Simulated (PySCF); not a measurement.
A side-by-side comparison of computed properties.

First species: C₇H₆BrN.
SMILES: `[H]/N=C\C1=CC=C(Br)C=C1`

Second species: C4H3F3N2S.
Cartesian coordinates in Å at the PBE0-D3(BJ)/def2-SVP level; atoms count from 1:
```
atom  x, y, z in Å
N1     2.760    0.113    0.230
C2     1.434    0.313    0.018
N3     0.513   -0.571    0.261
C4    -0.721   -0.055    0.001
C5    -1.923   -0.926    0.217
F6    -2.000   -1.350    1.478
F7    -1.894   -2.007   -0.565
F8    -3.048   -0.257   -0.057
C9    -0.778    1.227   -0.455
S10    0.828    1.858   -0.559
H11    3.028   -0.848    0.405
H12    3.431    0.687   -0.259
H13   -1.650    1.816   -0.729
```

Levels: B3LYP/def2-SVPD for dipole moment, HOMO energy, LUMO energy, HOMO–LUMO gap, static isotropic polarisability and electronic spatial extent ⟨r²⟩ about the centre of nuclear charge; TDDFT B3LYP/def2-SVPD for lowest singlet excitation; PBE0-D3(BJ)/def2-SVP for rotational constant A and rotational constant C. Geometries: PBE0-D3(BJ)/def2-SVP. Each species is one conformer at its optimised geometry, gas phase, non-relativistic unless stated. Electronic properties by PySCF.

Dipoles, sizes and rotational constants follow the conformer. The torsions of the flexible species, by atom-mapped SMILES:
- `[H]/[N:1]=[CH:2]\[c:3]1[cH:4][cH:5][c:6]([Br:7])[cH:8][cH:9]1`: N1–C2–C3–C4 0°
- `[NH2:1][c:2]1[n:3][c:4]([C:5]([F:6])([F:7])[F:8])[cH:9][s:10]1`: N3–C4–C5–F6 59°, H–N1–C2–N3 13°, H–N1–C2–N3 159°

Values for the first species:

- Dipole moment: 1.51 D
- HOMO energy: -7.07 eV
- LUMO energy: -2.06 eV
- HOMO–LUMO gap: 5.01 eV
- Lowest singlet excitation: 4.39 eV
- Static isotropic polarisability: 116.9 au
- Electronic spatial extent ⟨r²⟩ about the centre of nuclear charge: 2301 bohr²
- Rotational constant A: 5.031 GHz
- Rotational constant C: 0.424 GHz

(1) Estimate the same properties for the second species, and the change in each.

Answers

(1) 
```csv
property,first,second,second less first
dipole moment,1.51 D,4.58 D,+3.07 D
HOMO energy,-7.07 eV,-6.54 eV,+0.53 eV
LUMO energy,-2.06 eV,-1.08 eV,+0.98 eV
HOMO–LUMO gap,5.01 eV,5.46 eV,+0.45 eV
lowest singlet excitation,4.39 eV,4.78 eV,+0.39 eV
static isotropic polarisability,116.9 au,83.2 au,-33.7 au
electronic spatial extent ⟨r²⟩ about the centre of nuclear charge,2301 bohr²,1671 bohr²,-630 bohr²
rotational constant A,5.031 GHz,2.379 GHz,-2.652 GHz
rotational constant C,0.424 GHz,0.629 GHz,+0.205 GHz
```

On the first: A dipole of 1.51 D is allowed in Cs, and pure rotational transitions are dipole-allowed. No computed singlet falls in the visible range (750 to 380 nm, 1.65 to 3.26 eV); S1 lies 1.13 eV above its blue end. Relativistic effects, spin–orbit coupling among them, are left out although an element past zinc is present.

On the second: The dipole matches unit charges of opposite sign 0.95 Å apart (1 e·Å = 4.8032 D). The polarisability is 12.32 Å³ as a volume (1 au = 0.148185 Å³), or 0.99 au for each of the 84 electrons.

Wall-clock times with 13 to 15 atoms in the input: TDDFT B3LYP/def2-SVPD (2 runs), 1.9 min each; PBE0-D3(BJ)/def2-SVP geometry optimisation (2 runs), 2.7 to 4.3 min each. They ran on one thread (processor not recorded). The times give a sense of scale, and aren't a controlled comparison.
